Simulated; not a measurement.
A short molecular-dynamics run on C2H3F3Ge, SMILES `C=[CH][Ge]([F])([F])[F]`.

```yaml
crystal:
  periodic: [false, false, false]
  atoms:
    - {symbol: C, position_ang: [0.265415, -1.514388, 0.415320]}
    - {symbol: C, position_ang: [0.368775, -0.223882, 0.705922]}
    - {symbol: Ge, position_ang: [-0.278102, 1.089295, -0.510918]}
    - {symbol: F, position_ang: [-0.950626, 0.354930, -1.906096]}
    - {symbol: F, position_ang: [0.919581, 2.174620, -1.076475]}
    - {symbol: F, position_ang: [-1.502559, 2.099593, 0.131175]}
    - {symbol: H, position_ang: [0.629283, -2.274925, 1.099329]}
    - {symbol: H, position_ang: [-0.182388, -1.864705, -0.508788]}
    - {symbol: H, position_ang: [0.819022, 0.113161, 1.633632]}
basis:
  gaussian: {orbitals: "6-31G*"}
magnetization: {spin_polarized: true, initial_magnetization: 0}
hamiltonian: {xc: {name: PBE}, dispersion: d4}
md: {timestep: 0.5 fs, n_steps: 50, ensemble: nvt_nose_hoover, temperature: 700, initial_velocities: maxwell_boltzmann, seed: 378}
```

```sh
$ dft run in.yaml --threads 4 --pin off --events-out ev --progress --plain --max-ram 10444MiB
```

```csv
step,time (fs),potential energy (eV),kinetic (eV),T (K),conserved (eV)
0,0.0,-66767.3892,0.6334,700,-66766.7558
1,0.5,-66767.3743,0.6187,684,-66766.7556
2,1.0,-66767.3543,0.5990,662,-66766.7553
3,1.5,-66767.3343,0.5793,640,-66766.7549
4,2.0,-66767.3190,0.5642,624,-66766.7548
5,2.5,-66767.3108,0.5559,614,-66766.7549
6,3.0,-66767.3084,0.5533,611,-66766.7551
7,3.5,-66767.3080,0.5526,611,-66766.7554
8,4.0,-66767.3050,0.5494,607,-66766.7556
9,4.5,-66767.2962,0.5406,597,-66766.7557
10,5.0,-66767.2807,0.5253,581,-66766.7555
11,5.5,-66767.2604,0.5052,558,-66766.7553
12,6.0,-66767.2386,0.4837,535,-66766.7551
13,6.5,-66767.2192,0.4645,513,-66766.7549
14,7.0,-66767.2055,0.4510,498,-66766.7547
15,7.5,-66767.1994,0.4449,492,-66766.7547
16,8.0,-66767.2010,0.4465,493,-66766.7548
17,8.5,-66767.2087,0.4541,502,-66766.7550
18,9.0,-66767.2197,0.4649,514,-66766.7553
19,9.5,-66767.2301,0.4752,525,-66766.7555
20,10.0,-66767.2365,0.4815,532,-66766.7556
21,10.5,-66767.2365,0.4815,532,-66766.7557
22,11.0,-66767.2295,0.4748,525,-66766.7556
23,11.5,-66767.2176,0.4632,512,-66766.7553
24,12.0,-66767.2045,0.4505,498,-66766.7551
25,12.5,-66767.1946,0.4409,487,-66766.7549
26,13.0,-66767.1907,0.4371,483,-66766.7549
27,13.5,-66767.1929,0.4393,485,-66766.7550
28,14.0,-66767.1985,0.4447,491,-66766.7553
29,14.5,-66767.2030,0.4490,496,-66766.7556
30,15.0,-66767.2021,0.4481,495,-66766.7557
31,15.5,-66767.1937,0.4399,486,-66766.7557
32,16.0,-66767.1780,0.4245,469,-66766.7555
33,16.5,-66767.1575,0.4044,447,-66766.7553
34,17.0,-66767.1359,0.3832,424,-66766.7551
35,17.5,-66767.1169,0.3645,403,-66766.7549
36,18.0,-66767.1033,0.3511,388,-66766.7548
37,18.5,-66767.0963,0.3443,381,-66766.7548
38,19.0,-66767.0957,0.3437,380,-66766.7549
39,19.5,-66767.0995,0.3475,384,-66766.7551
40,20.0,-66767.1046,0.3526,390,-66766.7553
41,20.5,-66767.1078,0.3558,393,-66766.7555
42,21.0,-66767.1064,0.3545,392,-66766.7556
43,21.5,-66767.0991,0.3474,384,-66766.7556
44,22.0,-66767.0866,0.3354,371,-66766.7554
45,22.5,-66767.0718,0.3210,355,-66766.7551
46,23.0,-66767.0585,0.3081,340,-66766.7549
47,23.5,-66767.0499,0.2998,331,-66766.7548
48,24.0,-66767.0472,0.2972,328,-66766.7550
49,24.5,-66767.0486,0.2986,330,-66766.7552
50,25.0,-66767.0506,0.3005,332,-66766.7555
```

Velocities are drawn at the set temperature; a run this short doesn't reach equilibrium.

Frames (Å, forces in eV/Å):

```xyz
9
time=0.0 fs
C     0.265   -1.514    0.415   -0.058   -0.585   -0.155
C     0.369   -0.224    0.706    0.050    0.622    0.139
Ge   -0.278    1.089   -0.511    0.173   -0.303    0.328
F    -0.951    0.355   -1.906   -0.291   -0.399   -0.609
F     0.920    2.175   -1.076    0.602    0.486   -0.258
F    -1.503    2.100    0.131   -0.591    0.449    0.337
H     0.629   -2.275    1.099    0.116   -0.303    0.212
H    -0.182   -1.865   -0.509   -0.153   -0.123   -0.313
H     0.819    0.113    1.634    0.153    0.155    0.319
9
time=1.0 fs
C     0.269   -1.511    0.413   -0.183    0.045   -0.458
C     0.356   -0.218    0.708    0.130    0.255    0.102
Ge   -0.275    1.089   -0.508    0.109   -0.207    0.171
F    -0.956    0.363   -1.903   -0.277   -0.436   -0.632
F     0.921    2.171   -1.083    0.602    0.481   -0.230
F    -1.506    2.092    0.125   -0.618    0.515    0.384
H     0.619   -2.269    1.072    0.437   -0.788    0.832
H    -0.144   -1.873   -0.512   -0.363   -0.123   -0.654
H     0.810    0.103    1.633    0.163    0.258    0.484
9
time=2.0 fs
C     0.273   -1.508    0.410   -0.273    0.361   -0.705
C     0.344   -0.212    0.710    0.286   -0.096    0.217
Ge   -0.272    1.088   -0.505    0.036   -0.088   -0.005
F    -0.962    0.371   -1.899   -0.256   -0.466   -0.642
F     0.923    2.167   -1.090    0.590    0.465   -0.198
F    -1.511    2.085    0.120   -0.633    0.571    0.424
H     0.612   -2.271    1.053    0.606   -0.998    1.178
H    -0.109   -1.882   -0.521   -0.453   -0.046   -0.758
H     0.803    0.096    1.638    0.096    0.298    0.488
9
time=3.0 fs
C     0.277   -1.504    0.407   -0.249    0.141   -0.787
C     0.332   -0.206    0.712    0.512   -0.404    0.478
Ge   -0.269    1.088   -0.502   -0.044    0.049   -0.194
F    -0.967    0.379   -1.896   -0.229   -0.490   -0.641
F     0.926    2.164   -1.098    0.568    0.441   -0.160
F    -1.515    2.078    0.114   -0.636    0.616    0.458
H     0.611   -2.282    1.045    0.544   -0.749    1.092
H    -0.079   -1.891   -0.537   -0.423    0.115   -0.582
H     0.797    0.092    1.647   -0.042    0.280    0.336
9
time=4.0 fs
C     0.280   -1.500    0.403   -0.118   -0.470   -0.712
C     0.320   -0.200    0.714    0.764   -0.678    0.805
Ge   -0.266    1.087   -0.499   -0.132    0.199   -0.391
F    -0.973    0.386   -1.894   -0.197   -0.508   -0.629
F     0.928    2.161   -1.105    0.536    0.408   -0.118
F    -1.520    2.072    0.109   -0.626    0.652    0.484
H     0.615   -2.300    1.048    0.312   -0.150    0.673
H    -0.052   -1.900   -0.559   -0.327    0.320   -0.212
H     0.791    0.090    1.659   -0.213    0.227    0.100
9
time=5.0 fs
C     0.284   -1.497    0.398    0.050   -1.113   -0.562
C     0.309   -0.195    0.717    0.990   -0.944    1.093
Ge   -0.262    1.086   -0.496   -0.224    0.352   -0.586
F    -0.979    0.393   -1.892   -0.159   -0.521   -0.608
F     0.931    2.158   -1.112    0.497    0.368   -0.073
F    -1.525    2.066    0.104   -0.603    0.677    0.503
H     0.622   -2.319    1.056    0.040    0.508    0.159
H    -0.029   -1.905   -0.582   -0.224    0.505    0.199
H     0.782    0.090    1.672   -0.367    0.168   -0.127
9
time=6.0 fs
C     0.287   -1.494    0.393    0.199   -1.502   -0.388
C     0.299   -0.191    0.721    1.148   -1.221    1.259
Ge   -0.259    1.086   -0.493   -0.319    0.499   -0.769
F    -0.985    0.400   -1.890   -0.115   -0.530   -0.578
F     0.935    2.155   -1.119    0.450    0.324   -0.026
F    -1.531    2.060    0.100   -0.567    0.692    0.516
H     0.630   -2.334    1.066   -0.178    0.998   -0.264
H    -0.008   -1.906   -0.604   -0.153    0.621    0.519
H     0.770    0.092    1.684   -0.465    0.119   -0.270
9
time=7.0 fs
C     0.291   -1.493    0.387    0.304   -1.525   -0.191
C     0.289   -0.187    0.726    1.218   -1.506    1.255
Ge   -0.256    1.085   -0.491   -0.413    0.629   -0.933
F    -0.991    0.407   -1.888   -0.068   -0.536   -0.540
F     0.938    2.152   -1.127    0.399    0.276    0.023
F    -1.537    2.055    0.095   -0.521    0.698    0.522
H     0.636   -2.339    1.074   -0.302    1.229   -0.520
H     0.012   -1.900   -0.621   -0.129    0.642    0.673
H     0.754    0.095    1.693   -0.489    0.092   -0.290
9
time=8.0 fs
C     0.295   -1.493    0.382    0.356   -1.184    0.032
C     0.281   -0.185    0.732    1.199   -1.776    1.075
Ge   -0.253    1.085   -0.488   -0.504    0.736   -1.069
F    -0.997    0.413   -1.887   -0.016   -0.538   -0.497
F     0.942    2.150   -1.134    0.344    0.226    0.073
F    -1.543    2.050    0.091   -0.463    0.696    0.523
H     0.639   -2.332    1.077   -0.326    1.186   -0.587
H     0.031   -1.889   -0.632   -0.149    0.568    0.630
H     0.733    0.100    1.700   -0.440    0.086   -0.179
9
time=9.0 fs
C     0.299   -1.494    0.376    0.344   -0.525    0.257
C     0.273   -0.184    0.739    1.108   -1.998    0.750
Ge   -0.250    1.085   -0.486   -0.591    0.818   -1.176
F    -1.004    0.419   -1.886    0.038   -0.539   -0.449
F     0.945    2.147   -1.141    0.286    0.175    0.123
F    -1.549    2.045    0.087   -0.396    0.686    0.518
H     0.639   -2.315    1.074   -0.249    0.875   -0.456
H     0.048   -1.872   -0.637   -0.204    0.410    0.399
H     0.707    0.104    1.705   -0.336    0.097    0.034
9
time=10.0 fs
C     0.303   -1.495    0.371    0.258    0.363    0.425
C     0.267   -0.185    0.746    0.980   -2.125    0.357
Ge   -0.247    1.085   -0.483   -0.675    0.875   -1.252
F    -1.010    0.425   -1.885    0.095   -0.537   -0.397
F     0.949    2.145   -1.148    0.227    0.123    0.173
F    -1.555    2.040    0.084   -0.320    0.669    0.510
H     0.636   -2.289    1.068   -0.079    0.323   -0.133
H     0.063   -1.852   -0.637   -0.274    0.200    0.033
H     0.679    0.110    1.710   -0.212    0.109    0.283
9
time=11.0 fs
C     0.308   -1.496    0.366    0.107    1.306    0.473
C     0.261   -0.188    0.754    0.858   -2.107    0.009
Ge   -0.245    1.084   -0.481   -0.756    0.909   -1.301
F    -1.016    0.431   -1.884    0.152   -0.533   -0.344
F     0.953    2.143   -1.155    0.167    0.072    0.223
F    -1.562    2.036    0.081   -0.235    0.644    0.499
H     0.633   -2.260    1.060    0.149   -0.375    0.319
H     0.075   -1.829   -0.638   -0.331   -0.014   -0.352
H     0.648    0.117    1.718   -0.110    0.098    0.474
9
time=12.0 fs
C     0.312   -1.496    0.362   -0.055    2.012    0.409
C     0.256   -0.192    0.761    0.775   -1.901   -0.187
Ge   -0.242    1.085   -0.479   -0.836    0.924   -1.327
F    -1.022    0.436   -1.884    0.210   -0.527   -0.289
F     0.958    2.141   -1.162    0.107    0.021    0.273
F    -1.569    2.033    0.077   -0.143    0.614    0.486
H     0.631   -2.234    1.055    0.347   -1.004    0.719
H     0.085   -1.806   -0.642   -0.343   -0.179   -0.604
H     0.617    0.125    1.731   -0.063    0.040    0.519
9
time=13.0 fs
C     0.317   -1.494    0.357   -0.133    2.168    0.354
C     0.251   -0.198    0.769    0.733   -1.494   -0.184
Ge   -0.240    1.085   -0.478   -0.915    0.925   -1.333
F    -1.028    0.441   -1.883    0.267   -0.519   -0.234
F     0.962    2.139   -1.169    0.048   -0.028    0.321
F    -1.576    2.029    0.075   -0.046    0.578    0.471
H     0.633   -2.219    1.056    0.403   -1.296    0.818
H     0.091   -1.786   -0.652   -0.288   -0.260   -0.601
H     0.584    0.133    1.748   -0.069   -0.073    0.386
9
time=14.0 fs
C     0.322   -1.490    0.353   -0.077    1.676    0.410
C     0.247   -0.205    0.776    0.703   -0.919   -0.017
Ge   -0.237    1.085   -0.476   -0.993    0.914   -1.322
F    -1.033    0.446   -1.883    0.324   -0.511   -0.181
F     0.966    2.136   -1.176   -0.008   -0.075    0.369
F    -1.582    2.026    0.072    0.054    0.539    0.455
H     0.638   -2.215    1.065    0.270   -1.137    0.501
H     0.094   -1.767   -0.667   -0.172   -0.262   -0.341
H     0.551    0.140    1.769   -0.100   -0.225    0.126
9
time=15.0 fs
C     0.326   -1.486    0.350    0.071    0.750    0.543
C     0.244   -0.212    0.784    0.652   -0.250    0.219
Ge   -0.235    1.085   -0.475   -1.070    0.893   -1.299
F    -1.039    0.450   -1.883    0.378   -0.501   -0.128
F     0.970    2.134   -1.183   -0.062   -0.120    0.414
F    -1.589    2.023    0.070    0.156    0.498    0.439
H     0.646   -2.222    1.079    0.018   -0.675   -0.082
H     0.096   -1.751   -0.685   -0.025   -0.218    0.059
H     0.517    0.145    1.791   -0.119   -0.378   -0.165
9
time=16.0 fs
C     0.331   -1.480    0.347    0.226   -0.270    0.647
C     0.241   -0.220    0.791    0.562    0.421    0.423
Ge   -0.233    1.086   -0.473   -1.144    0.865   -1.265
F    -1.044    0.455   -1.883    0.432   -0.491   -0.076
F     0.974    2.132   -1.189   -0.114   -0.161    0.456
F    -1.596    2.021    0.068    0.258    0.456    0.422
H     0.654   -2.235    1.092   -0.234   -0.161   -0.665
H     0.098   -1.737   -0.703    0.117   -0.163    0.448
H     0.482    0.147    1.812   -0.103   -0.497   -0.390
9
time=17.0 fs
C     0.335   -1.475    0.344    0.335   -1.130    0.677
C     0.239   -0.228    0.799    0.433    1.004    0.516
Ge   -0.231    1.087   -0.472   -1.216    0.832   -1.224
F    -1.050    0.459   -1.883    0.483   -0.481   -0.025
F     0.978    2.130   -1.195   -0.161   -0.198    0.496
F    -1.603    2.018    0.066    0.357    0.415    0.405
H     0.660   -2.250    1.099   -0.411    0.233   -1.067
H     0.100   -1.725   -0.717    0.226   -0.121    0.710
H     0.446    0.144    1.829   -0.046   -0.553   -0.487
9
time=18.0 fs
C     0.340   -1.471    0.342    0.384   -1.689    0.653
C     0.237   -0.235    0.808    0.280    1.425    0.452
Ge   -0.229    1.087   -0.471   -1.284    0.796   -1.176
F    -1.055    0.462   -1.883    0.532   -0.472    0.024
F     0.983    2.127   -1.201   -0.206   -0.231    0.532
F    -1.609    2.016    0.064    0.452    0.375    0.387
H     0.662   -2.263    1.096   -0.487    0.436   -1.226
H     0.105   -1.714   -0.724    0.289   -0.103    0.782
H     0.410    0.136    1.841    0.040   -0.537   -0.428
9
time=19.0 fs
C     0.346   -1.468    0.340    0.369   -1.883    0.608
C     0.235   -0.240    0.816    0.127    1.640    0.220
Ge   -0.227    1.088   -0.471   -1.348    0.759   -1.121
F    -1.059    0.466   -1.883    0.579   -0.463    0.071
F     0.986    2.125   -1.206   -0.246   -0.260    0.564
F    -1.615    2.014    0.062    0.542    0.338    0.370
H     0.659   -2.271    1.081   -0.463    0.430   -1.136
H     0.112   -1.704   -0.723    0.302   -0.111    0.646
H     0.374    0.122    1.850    0.139   -0.450   -0.222
9
time=20.0 fs
C     0.351   -1.467    0.339    0.292   -1.689    0.550
C     0.233   -0.245    0.825   -0.002    1.645   -0.141
Ge   -0.226    1.089   -0.470   -1.407    0.722   -1.062
F    -1.064    0.469   -1.883    0.623   -0.455    0.115
F     0.990    2.122   -1.212   -0.283   -0.286    0.593
F    -1.621    2.012    0.061    0.627    0.303    0.353
H     0.652   -2.276    1.056   -0.348    0.207   -0.811
H     0.123   -1.695   -0.717    0.271   -0.135    0.323
H     0.339    0.105    1.856    0.229   -0.314    0.080
9
time=21.0 fs
C     0.357   -1.467    0.338    0.153   -1.146    0.452
C     0.231   -0.248    0.834   -0.086    1.485   -0.532
Ge   -0.224    1.090   -0.470   -1.462    0.687   -0.997
F    -1.068    0.472   -1.882    0.664   -0.448    0.156
F     0.994    2.119   -1.217   -0.317   -0.308    0.619
F    -1.627    2.011    0.060    0.706    0.272    0.336
H     0.642   -2.279    1.022   -0.159   -0.215   -0.292
H     0.136   -1.687   -0.707    0.210   -0.160   -0.122
H     0.306    0.084    1.863    0.292   -0.167    0.380
9
time=22.0 fs
C     0.363   -1.468    0.338   -0.023   -0.412    0.297
C     0.230   -0.249    0.842   -0.119    1.234   -0.816
Ge   -0.223    1.092   -0.469   -1.510    0.652   -0.929
F    -1.071    0.475   -1.882    0.701   -0.441    0.193
F     0.997    2.116   -1.221   -0.346   -0.326    0.642
F    -1.632    2.009    0.059    0.779    0.243    0.320
H     0.630   -2.284    0.987    0.051   -0.734    0.303
H     0.151   -1.681   -0.699    0.147   -0.164   -0.561
H     0.277    0.061    1.874    0.321   -0.052    0.551
9
time=23.0 fs
C     0.369   -1.469    0.338   -0.180    0.211    0.118
C     0.228   -0.250    0.850   -0.112    0.958   -0.885
Ge   -0.222    1.093   -0.469   -1.552    0.619   -0.861
F    -1.075    0.478   -1.882    0.733   -0.436    0.224
F     1.001    2.113   -1.226   -0.372   -0.341    0.663
F    -1.637    2.008    0.058    0.846    0.218    0.305
H     0.619   -2.296    0.953    0.199   -1.113    0.764
H     0.167   -1.676   -0.696    0.115   -0.123   -0.831
H     0.250    0.039    1.889    0.323    0.008    0.503
9
time=24.0 fs
C     0.375   -1.470    0.338   -0.259    0.409   -0.016
C     0.226   -0.250    0.857   -0.085    0.689   -0.736
Ge   -0.222    1.094   -0.469   -1.587    0.586   -0.792
F    -1.078    0.480   -1.881    0.761   -0.431    0.248
F     1.004    2.109   -1.230   -0.393   -0.351    0.680
F    -1.642    2.007    0.057    0.906    0.196    0.292
H     0.609   -2.319    0.927    0.215   -1.086    0.900
H     0.185   -1.672   -0.700    0.131   -0.033   -0.818
H     0.226    0.016    1.910    0.312    0.022    0.242
9
time=25.0 fs
C     0.380   -1.471    0.338   -0.256    0.117   -0.093
C     0.224   -0.250    0.863   -0.054    0.421   -0.471
Ge   -0.221    1.096   -0.469   -1.614    0.551   -0.722
F    -1.080    0.482   -1.881    0.782   -0.428    0.266
F     1.007    2.106   -1.233   -0.408   -0.356    0.693
F    -1.646    2.005    0.057    0.957    0.179    0.281
H     0.601   -2.351    0.910    0.109   -0.595    0.705
H     0.204   -1.669   -0.713    0.185    0.088   -0.529
H     0.205   -0.007    1.933    0.300    0.023   -0.130
```

Run time 74 s (4 threads of an Intel Xeon Platinum 8488C on a shared host); peak host memory 0.22 GiB.
